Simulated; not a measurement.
Lv I, 116 electrons, occupied as [Rn] 5f14 6d10 7s2 7p4 (a chosen configuration; the ground configuration is not known). Calculated with a radial shooting solver on a logarithmic mesh with Libxc functionals: Dirac Kohn-Sham, PBE, spin-unpolarised, spherical densities, point nucleus; open shells are shared between the two j in proportion to 2j + 1.

Unscreened Slater integrals over Kohn-Sham orbitals (hartree). Large and small components are both included.

F0(7p3/2,7p3/2): 0.26881
F2(7p3/2,7p3/2): 0.14301
F0(7p3/2,7p1/2): 0.30960
G2(7p3/2,7p1/2): 0.12837
F0(7p3/2,7s1/2): 0.32322
G1(7p3/2,7s1/2): 0.12040
F0(7p3/2,6d5/2): 0.33643
F2(7p3/2,6d5/2): 0.10349
G1(7p3/2,6d5/2): 0.038717
G3(7p3/2,6d5/2): 0.032141
F0(7p1/2,7p1/2): 0.38640
F0(7p1/2,7s1/2): 0.41821
G1(7p1/2,7s1/2): 0.27818
F0(7p1/2,6d5/2): 0.45425
G3(7p1/2,6d5/2): 0.10488
F0(7s1/2,7s1/2): 0.46142
F0(7s1/2,6d5/2): 0.51627
G2(7s1/2,6d5/2): 0.18558
F0(6d5/2,6d5/2): 0.61969
F2(6d5/2,6d5/2): 0.33250
F4(6d5/2,6d5/2): 0.22495

The calculation behind this took 0.34 s of wall time on one thread (processor not recorded).
